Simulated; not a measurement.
System: YO, charge 0, doublet. YO (SMILES [O]=[Y], doublet).
B3LYP-D3(BJ)/def2-TZVP minimum from the program:
```xyz
2

Y      0.0000     0.0000    -0.3067
O      0.0000     0.0000     1.4952
```
Charge 0, spin multiplicity 2.

Wanted: atomisation energy (electronic, to ground-state atoms), in kJ/mol. Radicals and triplets start from unrestricted determinants; spin-orbit coupling is neglected. Cores are frozen in correlated methods (noble-gas shells, and filled d and f shells in the p block). Past Kr the def2 sets carry scalar-relativistic core potentials. CBS(X,Y): correlation extrapolated as X^-3, Hartree-Fock from the larger set. A bracket is a step between two methods taken in the basis named. Where a partner has so few electrons that a lower coupled-cluster level is exact, that level stands in. The determinant of Y ([Y], doublet) is a saddle point of the SCF energy; a lower one exists, which strains HF and MP2.

CCSD(T)/CBS(def2-TZVPP,def2-QZVPP) + [CCSDT(Q) - CCSD(T)]/def2-QZVPP + [CCSDTQ - CCSDT(Q)]/def2-SVP gives 696.1 kJ/mol.

Task: What does PBE/def2-TZVPD give here, and how do the other levels compare?

Result: PBE gives 751.9 kJ/mol, 55.8 kJ/mol above it. Differences of the others: r2SCAN/def2-TZVPD 18.6; B3LYP/def2-TZVPD -12.1; PBE0/def2-TZVPD -9.0; B2PLYP/def2-TZVPD 8.4; CCSD(T)/CBS(def2-TZVPP,def2-QZVPP) 2.2 kJ/mol.
